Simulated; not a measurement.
Species: Re V. Configuration: [Xe] 4f14 5d3 (the NIST ground configuration).

All-electron calculation, Dirac Kohn-Sham, BP86, spin-unpolarised, spherical densities, point nucleus; open shells fill j = l - 1/2 first. Program: a radial shooting solver on a logarithmic mesh with Libxc functionals.

Energy parts (eV):
part                       energy
total                  -454879.32
kinetic                 514562.80
electron-nucleus      -1134955.55
Hartree                 174592.76
exchange-correlation     -9079.32

Orbitals (lengths in bohr, moments of r in powers of bohr):
| orbital | occ. | eigenvalue (eV) | <1/r> | small-component weight |
|---|---|---|---|---|
| 1s1/2 | 2 | -71616.83 | 88.82 | 8.03e-02 |
| 2s1/2 | 2 | -12444.61 | 21.65 | 1.82e-02 |
| 2p1/2 | 2 | -11908.62 | 21.61 | 1.83e-02 |
| 2p3/2 | 4 | -10468.23 | 18.04 | 1.65e-02 |
| 3s1/2 | 2 | -2915.156 | 7.947 | 6.02e-03 |
| 3p1/2 | 2 | -2676.128 | 7.859 | 5.96e-03 |
| 3p3/2 | 4 | -2363.335 | 6.937 | 5.43e-03 |
| 3d3/2 | 4 | -1962.324 | 6.831 | 5.32e-03 |
| 3d5/2 | 6 | -1894.446 | 6.614 | 5.17e-03 |
| 4s1/2 | 2 | -643.4470 | 3.343 | 1.99e-03 |
| 4p1/2 | 2 | -543.7603 | 3.232 | 1.90e-03 |
| 4p3/2 | 4 | -470.7808 | 2.912 | 1.70e-03 |
| 4d3/2 | 4 | -307.2562 | 2.699 | 1.50e-03 |
| 4d5/2 | 6 | -293.7757 | 2.623 | 1.45e-03 |
| 4f5/2 | 6 | -87.9825 | 2.183 | 1.05e-03 |
| 4f7/2 | 8 | -85.4636 | 2.152 | 1.03e-03 |
| 5s1/2 | 2 | -129.0170 | 1.315 | 4.63e-04 |
| 5p1/2 | 2 | -98.5763 | 1.191 | 3.89e-04 |
| 5p3/2 | 4 | -87.2149 | 1.082 | 3.36e-04 |
| 5d3/2 | 3 | -46.4069 | 0.8156 | 1.97e-04 |
| 5d5/2 | 0 | -45.1713 | 0.7943 | 1.88e-04 |
| 6s1/2 | 0 | -39.3262 | 0.5451 | 1.04e-04 |
| 6p1/2 | 0 | -31.5046 | 0.4800 | 8.42e-05 |
| 6p3/2 | 0 | -29.4290 | 0.4496 | 7.67e-05 |

The highest occupied level is 5d3/2 at -46.407 eV. The density falls to 0.001 e/bohr^3 at r = 3.15 bohr.

Run time: the calculation behind this took 0.23 s on one thread (processor not recorded).
